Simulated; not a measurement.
The same carbene extrusion along the group S, Se, Te.

Computed with an electronic-structure code on PBE0-D4/def2-TZVP structures; ΔE is electronic, products minus reactants. CCSD(T)/CBS adds triple-zeta CCSD(T) − MP2 to the extrapolated MP2 energy (def2 sets, frozen cores). This one scheme is used for every species. Triplets are unrestricted, without spin–orbit coupling. def2 core potentials past Kr. For Se, Te outer-core shells are correlated without core-valence functions, which leaves a few kJ/mol of doubt a bond. Scalar relativity is left out up to krypton. Each species was taken in one conformer, which may not be the lowest.

| reaction | CCSD/CBS(def2) (kJ/mol) | CCSD(T)/CBS(def2) (kJ/mol) |
| --- | --- | --- |
| `CNCS` → `[CH2]` (triplet) + `NCS` | 397 | 408 |
| `CNC[SeH]` → `[CH2]` (triplet) + `NC[SeH]` | 398 | 409 |
| `CNC[TeH]` → `[CH2]` (triplet) + `NC[TeH]` | 399 | 410 |

Largest T1 diagnostic: 0.011, for `[CH2]` (triplet).

Wall-clock times of runs on species here: PBE0-D4/def2-TZVP vibrational analysis (6 runs), 1.9 s to 2.5 min each. They ran on 2 to 4 threads of various AMD EPYC and Arm Neoverse processors (where recorded). Some shared hosts; development build.
